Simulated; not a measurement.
Kr II, 35 electrons, occupied as [Ar] 3d10 4s2 4p4.5 5s0.5 (fractional occupations, a model configuration).

All-electron calculation, Dirac Kohn-Sham, AM05, spin-unpolarised, spherical densities, point nucleus; open shells are shared between the two j in proportion to 2j + 1. Program: a radial shooting solver on a logarithmic mesh with Libxc functionals.

Energy parts (eV):
part                       energy
total                  -75823.019
kinetic                 77845.851
electron-nucleus      -182799.827
Hartree                 31656.048
exchange-correlation    -2525.091

Orbitals (lengths in bohr, moments of r in powers of bohr):
orbital,occ.,eigenvalue (eV),<r^2>,<r>,<1/r>
1s1/2,2,-14147.58,0.002323,0.04153,36.73
2s1/2,2,-1876.330,0.03974,0.1834,8.218
2p1/2,2,-1697.985,0.03044,0.1575,8.191
2p3/2,4,-1644.276,0.03187,0.1614,7.907
3s1/2,2,-278.1964,0.3241,0.5308,2.711
3p1/2,2,-215.2311,0.3337,0.5338,2.599
3p3/2,4,-207.3111,0.3468,0.5443,2.530
3d3/2,4,-97.3256,0.3767,0.5529,2.285
3d5/2,6,-96.0196,0.3820,0.5568,2.267
4s1/2,2,-36.5747,2.637,1.522,0.8790
4p1/2,1.5,-22.3976,3.600,1.766,0.7493
4p3/2,3,-21.6367,3.743,1.801,0.7327
4d3/2,0,-4.9878,15.11,3.516,0.3779
4d5/2,0,-4.9554,15.31,3.540,0.3751
5s1/2,0.5,-6.8328,21.79,4.392,0.2916
5p1/2,0,-4.5162,34.57,5.533,0.2296
5p3/2,0,-4.4420,35.53,5.611,0.2263

The highest occupied level is 5s1/2 at -6.833 eV. The density falls to 0.001 e/bohr^3 at r = 4.08 bohr.

Timing: the run behind this took 0.18 s (wall time) on one thread (processor not recorded).
